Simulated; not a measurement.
Input (PBE-QIDH/def2-TZVPD):

Input:
```yaml
crystal:
  periodic: [false, false, false]
  atoms:
    - {symbol: N, position_ang: [-0.00000000, -0.00000000, -1.01096879]}
    - {symbol: P, position_ang: [0.00000000, 0.00000000, 0.47178544]}
basis:
  gaussian:
    orbitals: def2-TZVPD
hamiltonian:
  xc: {name: PBE-QIDH}
magnetization: {spin_polarized: false}
correlation: {electrons: outside_noble_gas}
```

End of the output:

```
WARN dft: RAYON_NUM_THREADS=1 ignored (pool sized by the plan → 1); use --threads N
Functional definition: PBE-QIDH
integrals: 0.03 GiB planned
498 factors; integrals over basis functions are off by at most 1.3e-3 eV
mean field: 0.17 GiB planned
mean field evaluation 1: about -10761.3683 eV, gradient 4.9e1 eV
mean field evaluation 2: about -10761.3743 eV, gradient 4.9e1 eV
mean field evaluation 4: about -10766.7372 eV, gradient 3.9e0 eV
mean field evaluation 8: about -10766.7899 eV, gradient 8.3e-2 eV
mean field evaluation 16: about -10766.7899 eV, gradient 6.8e-6 eV
mean field -10766.78990625 eV, -395.6722310622 hartree, gradient 6.8e-6 eV, S^2 0.000000; 0 other end points of the search recorded, 0 dependent functions left out; unrestricted orbitals would lower it
6 core orbitals not correlated
reference -10766.78991467 eV, -395.6722313718 hartree; 5, 5 occupied and 69, 69 virtual orbitals, 498 factors
second order -11.00188365 eV of doubles, -0.00000000 eV of singles
Total energy: -10770.45720922 eV, -395.8070019608 hartree
```
